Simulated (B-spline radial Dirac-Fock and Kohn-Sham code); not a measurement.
**What relativity does to the binding energies of Sg⁶⁺**

System: Sg⁶⁺, [Rn] 5f14 (predicted ground configuration).

Both columns are ΔSCF binding energies of the configuration average from an atomic code on a B-spline grid: non-relativistic Hartree-Fock with a point nucleus, and Dirac-Fock with a finite nucleus and the Coulomb interaction alone, averaged over the two j levels with weights 2j+1.

```csv
shell,Hartree-Fock (eV),Dirac-Fock (eV),shift (eV),shift (%)
1s,135587.6,166044.8,+30457.25,+22.46
2s,24421.2,33085.0,+8663.83,+35.48
2p,23712.7,26747.3,+3034.58,+12.80
3s,6566.8,8848.7,+2281.88,+34.75
3p,6210.6,7097.1,+886.53,+14.27
3d,5551.5,5522.3,-29.20,-0.53
4s,1874.7,2535.4,+660.73,+35.25
4p,1700.7,1951.5,+250.88,+14.75
4d,1376.3,1366.2,-10.11,-0.73
4f,920.8,852.4,-68.36,-7.42
5s,502.9,683.9,+181.02,+36.00
5p,427.7,489.8,+62.10,+14.52
5d,292.2,284.5,-7.72,-2.64
5f,122.5,106.7,-15.86,-12.94
6s,134.3,172.5,+38.18,+28.43
6p,107.7,118.0,+10.34,+9.60
```

Relativity binds 1s, 2s, 2p, 3s, 3p, 4s, 4p, 5s, 5p, 6s, 6p more strongly, among those listed most of all 5s in relative terms, and 3d, 4d, 4f, 5d, 5f more weakly, because the contracted s and p shells screen the nucleus better.

Values without a named source are computed, but for edge energies of neutral atoms, which are taken from tables.
